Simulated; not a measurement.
The numbers below are computed, except where a source is named.
Question: Excited configurations of Fr I: one electron is placed in a higher orbital outside [Rn]. The ground configuration is [Rn] 7s1. Level of theory: scalar-relativistic Kohn-Sham, BLYP, spin-polarised, spherical densities, point nucleus; open shells are filled with parallel spins first (spin-orbit coupling, left out, can overturn this in heavy ions) (a radial shooting solver on a logarithmic mesh with Libxc functionals). Excitation = E - E(ground); binding = E(ion) - E, where the ion is the core of charge +1; n* = 1/sqrt(2 binding) in atomic units, and the quantum defect is n - n*.

outer orbital  excitation (eV)  binding (eV)     n*  quantum defect  eigenvalue (eV)  <r> (bohr)
7p                       1.707         2.416  2.373           4.627           -1.220       7.854
7d                       2.846         1.278  3.263           3.737           -0.634       13.95

Estimate the row for 6d.

Answer: excitation (eV) 2.003; binding (eV) 2.121; n* 2.533; quantum defect 3.467; eigenvalue (eV) -0.569; <r> (bohr) 6.872. The Delta-SCF ionisation energy is 4.124 eV (NIST Atomic Spectra Database: 4.073 eV, measured). Self-interaction in the functional shifts the binding energies and quantum defects, so they are the method's values and not measured ones.

Cost: 5 timed runs behind this needed 0.43 to 0.87 s of wall time each (median 0.48 s), on one thread (processor not recorded).
